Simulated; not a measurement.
Values are calculated unless marked as measured or tabulated.
Ru4+, 40 electrons, occupied as [Kr] 4d4 (the NIST ground configuration). Code: a radial shooting solver on a logarithmic mesh with Libxc functionals. Model: Dirac Kohn-Sham, SOGGA, spin-unpolarised, spherical densities, finite nucleus; open shells are shared between the two j in proportion to 2j + 1; Fermi nuclear charge, rms radius 4.4809 fm.

Spin-orbit splittings of the eigenvalues, e(l+1/2) - e(l-1/2), with zeta = 2 splitting/(2l+1) and mean radii in bohr:

[
 {"shell": "2p", "occ.": "6", "splitting (eV)": "130.8", "zeta (eV)": "87.20", "<r> j=l-1/2": "0.1236", "<r> j=l+1/2": "0.1284"},
 {"shell": "3p", "occ.": "6", "splitting (eV)": "22.22", "zeta (eV)": "14.81", "<r> j=l-1/2": "0.3957", "<r> j=l+1/2": "0.4064"},
 {"shell": "3d", "occ.": "10", "splitting (eV)": "4.333", "zeta (eV)": "1.733", "<r> j=l-1/2": "0.3819", "<r> j=l+1/2": "0.3854"},
 {"shell": "4p", "occ.": "6", "splitting (eV)": "3.595", "zeta (eV)": "2.397", "<r> j=l-1/2": "1.077", "<r> j=l+1/2": "1.103"},
 {"shell": "4d", "occ.": "4", "splitting (eV)": "0.4605", "zeta (eV)": "0.1842", "<r> j=l-1/2": "1.362", "<r> j=l+1/2": "1.373"},
 {"shell": "5p", "occ.": "0", "splitting (eV)": "0.6367", "zeta (eV)": "0.4244", "<r> j=l-1/2": "2.652", "<r> j=l+1/2": "2.702"}
]

Run time: the run behind this took 0.11 s of wall time on one thread (processor not recorded).
